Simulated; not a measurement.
Input:

Input:
```yaml
crystal:
  periodic: [false, false, false]
  atoms:
    - {symbol: Br, position_ang: [0.30417288, 0.16737293, 2.11583034]}
    - {symbol: H, position_ang: [0.46304075, 1.50685313, 2.58748325]}
    - {symbol: O, position_ang: [-0.28784014, 0.27380001, -2.22086774]}
    - {symbol: H, position_ang: [-0.42992851, -0.50429061, -2.85514524]}
    - {symbol: H, position_ang: [0.62482548, 0.25264299, -1.76745195]}
    - {symbol: O, position_ang: [1.95191515, 0.17939418, -1.00461217]}
    - {symbol: H, position_ang: [2.78134226, 0.55917397, -1.31746590]}
    - {symbol: H, position_ang: [1.94293253, 0.23083930, -0.03841493]}
    - {symbol: O, position_ang: [-2.10714909, 0.46325091, -0.44353347]}
    - {symbol: H, position_ang: [-1.83070850, 0.49473595, 0.48321012]}
    - {symbol: H, position_ang: [-2.93029201, 0.95859752, -0.52795479]}
    - {symbol: O, position_ang: [-0.65195406, -1.62590618, -3.89392613]}
    - {symbol: H, position_ang: [-0.69695696, -2.57601724, -3.73882174]}
    - {symbol: H, position_ang: [-0.77187470, -1.47384019, -4.83841130]}
    - {symbol: H, position_ang: [-1.03820608, 0.36894140, -1.53757345]}
basis:
  gaussian:
    orbitals: aug-cc-pVDZ
total_charge: 1
magnetization: {spin_polarized: false}
correlation: {method: ccsd_t, electrons: outside_noble_gas}
output: {forces: true}
```

Problem. What final total energy does it print?

Solution. -2878.62562 Eh (CCSD(T)/aug-cc-pVDZ). The basis has 218 functions.

It need not be the lowest isomer of its formula.
